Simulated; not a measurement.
At30+, configuration [Kr] 4d10 4f9.

Method: non-relativistic Kohn-Sham, PBE, spin-polarised, spherical densities, point nucleus; open shells are filled with parallel spins first (spin-orbit coupling, left out, can overturn this in heavy ions); relativity is left out, which matters for an element this heavy; computed with a radial shooting solver on a logarithmic mesh with Libxc functionals.

Energy parts (hartree):
part                       energy
total                 -20838.1987
kinetic                20834.8584
electron-nucleus      -47524.1258
Hartree                 6197.3189
exchange-correlation    -346.2502

Orbitals (lengths in bohr, moments of r in powers of bohr; <r^-3> diverges for s and p1/2; r(90%) holds 90 % of the orbital's charge):
orbital  occ.  eigenvalue (hartree)       <r^4>  r(90%)  <r^-3>
1s down     1             -3165.157   4.513e-07  0.0316       -
1s up       1             -3165.156   4.513e-07  0.0316       -
2s up       1             -567.6286  0.00007161   0.114       -
2s down     1             -567.6128  0.00007158   0.114       -
2p up       3             -548.7359  0.00004461   0.102   21960
2p down     3             -548.7270  0.00004460   0.102   21960
3s up       1             -164.1958    0.002339   0.272       -
3s down     1             -163.9117    0.002333   0.272       -
3p up       3             -155.1628    0.002046   0.264    4899
3p down     3             -154.9067    0.002039   0.264    4911
3d up       5             -138.3212    0.001330   0.238   881.5
3d down     5             -138.1404    0.001323   0.238   883.6
4s up       1             -62.49143     0.04205   0.557       -
4s down     1             -62.20200     0.04229   0.558       -
4p up       3             -58.42690     0.04299   0.561    1321
4p down     3             -58.13590     0.04327   0.562    1313
4d up       5             -50.94450     0.04362   0.566   220.5
4d down     5             -50.64293     0.04403   0.568   218.8
4f up       7             -40.90674     0.03979   0.558   56.34
4f down     2             -40.55981     0.04052   0.560   56.05

The highest occupied level is 4f down at -1103.7 eV. The spin density at the nucleus is -5.94 e/bohr^3 (1s 0.02, 2s -1.95, 3s -11.34, 4s 7.33). Summed over all electrons, <r^2> = 5.117 bohr^2, which gives a Langevin (diamagnetic) susceptibility term of -4.05 x 10^-6 cm^3/mol. For comparison, the ionisation energy in NIST's Atomic Spectra Database is 1120 eV (theoretical). In exact Kohn-Sham theory the highest level is minus the ionisation energy, but local and semilocal functionals leave it too shallow, through self-interaction and a potential that decays too fast; potentials with the right tail come closer. Virial ratio -V/T = 2.00016. Spin moment in Bohr magnetons: 5. The electron density at the nucleus is 4.416e+05 e/bohr^3.

Run time: the run behind this took 0.22 s on one thread (processor not recorded).
